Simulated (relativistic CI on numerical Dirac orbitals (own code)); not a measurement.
**Inner-shell lines of Tm33+**

Method of calculation: Dirac-Coulomb-Breit CI, separate exchange-only KLI orbitals for each configuration, model QED (radiative potential, 1s self-energy scaled to tabulated hydrogen-like ionisation energies), unscaled Slater integrals (own radial code, finite nucleus).

Configurations in the expansion (outside the closed core 1s2 2s2 3s2 3p6 3d10 4s2 4p6): 2p6, 2p5 4d, 2p5 5s, 2p5 5d. Levels of other configurations are missing.

The table holds the strongest lines. The upper levels have an inner-shell vacancy. Auger decay, open to those above the ionisation limit, is not computed, and radiative decays to configurations outside the model are missing too. Absolute energies can be off by a few tenths of a per cent, so close lines can change order. LS names give the leading component, which can be well under half, for lower levels too. Brackets number the levels in order of energy.

```json
{"E (eV)": "8672.4", "Upper": "2p5 4d 3P°_1 [3]", "Lower": "2p6 1S_0 [1]", "A (s⁻¹)": "7.82e+12", "gA (s⁻¹)": "2.35e+13"}
{"E (eV)": "8694.0", "Upper": "2p5 4d 1P°_1 [9]", "Lower": "2p6 1S_0 [1]", "A (s⁻¹)": "3.77e+14", "gA (s⁻¹)": "1.13e+15"}
{"E (eV)": "9090.1", "Upper": "2p5 5s 1P°_1 [11]", "Lower": "2p6 1S_0 [1]", "A (s⁻¹)": "8.39e+12", "gA (s⁻¹)": "2.52e+13"}
{"E (eV)": "9222.6", "Upper": "2p5 5d 3P°_1 [13]", "Lower": "2p6 1S_0 [1]", "A (s⁻¹)": "3.50e+12", "gA (s⁻¹)": "1.05e+13"}
{"E (eV)": "9231.7", "Upper": "2p5 5d 1P°_1 [19]", "Lower": "2p6 1S_0 [1]", "A (s⁻¹)": "1.60e+14", "gA (s⁻¹)": "4.80e+14"}
{"E (eV)": "9647.3", "Upper": "2p5 4d 3D°_1 [21]", "Lower": "2p6 1S_0 [1]", "A (s⁻¹)": "2.31e+14", "gA (s⁻¹)": "6.93e+14"}
{"E (eV)": "10060.0", "Upper": "2p5 5s 3P°_1 [25]", "Lower": "2p6 1S_0 [1]", "A (s⁻¹)": "2.87e+12", "gA (s⁻¹)": "8.60e+12"}
{"E (eV)": "10194.8", "Upper": "2p5 5d 3D°_1 [27]", "Lower": "2p6 1S_0 [1]", "A (s⁻¹)": "9.69e+13", "gA (s⁻¹)": "2.91e+14"}
```

The calculation behind this took 0.19 s of wall time on one thread (processor not recorded).
